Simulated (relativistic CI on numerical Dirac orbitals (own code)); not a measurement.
Radial Dirac CI calculation of In⁷⁺: levels, rates and radial parameters.

Command:

```sh
python run_levels.py task.json out
```

Input:

```
atom In  Z=49  charge=7  electrons=42
nucleus A=115  rms_radius_fm=4.6156
hamiltonian dirac-coulomb  breit=on  qed=on  c_scale=1
orbitals kli  potential=per-configuration
slater_scale 1
correlation none
mixing on
configurations
  [Kr] 4d6
  [Kr] 4d5 5s
  [Kr] 4d5 4f
  [Ar] 3d10 4s2 4p5 4d7
  [Kr] 4d5 5p
  [Kr] 4d4 5s2
  [Kr] 4d4 4f2
  [Ar] 3d10 4s2 4p4 4d8
  [Ar] 3d10 4s 4p6 4d7
  [Kr] 4d4 5s 5p
  [Kr] 4d5 5d
  [Kr] 4d4 4f 5s
  [Kr] 4d4 5p2
  [Ar] 3d10 4s2 4p5 4d6 4f
  [Kr] 4d5 6s
  [Kr] 4d4 4f 5p
  [Kr] 4d5 6p
  [Kr] 4d5 5f
  [Kr] 4d5 6d
  [Ar] 3d10 4p6 4d8
end
```

Hardware: one thread of Neoverse-V2, on a shared host. Rates were computed among at most 60 levels.

**Question.** How large is the problem, and how long does it take?

**Answer.** 9930 determinants at the lowest M give 9930 levels; 179 SCF iterations in all; about 17 s of CPU and 0.51 GiB at the peak.
